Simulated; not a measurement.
Computed with an electronic-structure code on PBE0-D4/def2-TZVP structures; ΔE is electronic, products minus reactants. CCSD(T)/CBS adds triple-zeta CCSD(T) − MP2 to the extrapolated MP2 energy (def2 sets, frozen cores). Functionals use def2-TZVPP. Elements past krypton have def2 core potentials. For Ge, Sn outer-core shells are correlated without core-valence functions, which leaves a few kJ/mol of doubt a bond. Scalar relativity is left out up to krypton. One conformer a species, not always the lowest.

Consider the redistribution: `B[CH2][SnH]([Cl])[Cl]` + `[NH2][GeH3]` → `[Cl][SnH2][Cl]` + `B[CH2][GeH2][NH2]`.

`B[CH2][SnH]([Cl])[Cl]`:

Cartesian coordinates in Å:
```
B 1.371 0.083 0.845
C 0.132 -0.804 0.645
Sn -0.933 0.175 -0.947
Cl -2.888 1.035 -0.043
Cl 0.269 2.007 -1.721
H 1.326 1.023 1.581
H 2.374 -0.135 0.231
H -0.608 -0.803 1.448
H 0.303 -1.811 0.258
H -1.345 -0.770 -2.298
```

`[NH2][GeH3]`:

```xyz
7

N     0.810   -0.833    0.031
Ge   -0.586    0.365   -0.084
H     1.603   -0.588   -0.547
H     1.143   -0.976    0.975
H    -1.713   -0.178    0.807
H    -0.238    1.803    0.373
H    -1.018    0.407   -1.557
```

`[Cl][SnH2][Cl]`:

Cartesian coordinates in Å:
```
Cl -0.673 2.074 0.280
Sn 0.201 -0.051 -0.011
Cl -1.606 -1.493 -0.150
H 1.074 -0.448 1.387
H 1.004 -0.081 -1.504
```

`B[CH2][GeH2][NH2]`:

Cartesian coordinates in Å:
```
B -1.717 0.678 0.518
C -0.246 0.859 0.874
Ge 0.423 -0.797 -0.017
N 1.414 -0.241 -1.461
H -2.449 0.067 1.245
H -2.138 1.056 -0.539
H 0.295 1.656 0.363
H 0.037 0.778 1.923
H 1.196 -1.621 1.038
H -0.708 -1.671 -0.592
H 1.605 -0.971 -2.134
H 2.287 0.208 -1.219
```

```tsv
level	ΔE (eV)
r2SCAN	0.06
PBE0	0.04
```

Problem. What does CCSD(T)/CBS give? (Estimate.)

Solution. The program gave: +0.13 eV. The listed levels differ from it by -0.07, -0.09 eV.

Largest T1 diagnostic among the species: 0.011.

CCSD(T)/CBS has its own doubt, a few kJ/mol and more with outer-core shells, so smaller differences from it don't rank the levels.

Wall times of runs on species here (5 to 12 atoms): PBE0-D4/def2-TZVPP single point (4 runs), 1.4 to 4.6 s each; PBE0-D4/def2-TZVP relaxation (4 runs), 9 to 39 s each; PBE0-D4/def2-TZVP vibrational analysis (3 runs), 22 s to 4.1 min each; CCSD(T)/def2-TZVPP single point (4 runs), 11 s to 6.1 min each. They ran on 2 to 4 threads of Arm Neoverse V1 (where recorded). Some hosts were shared, so the times are rough. The program was a development build.
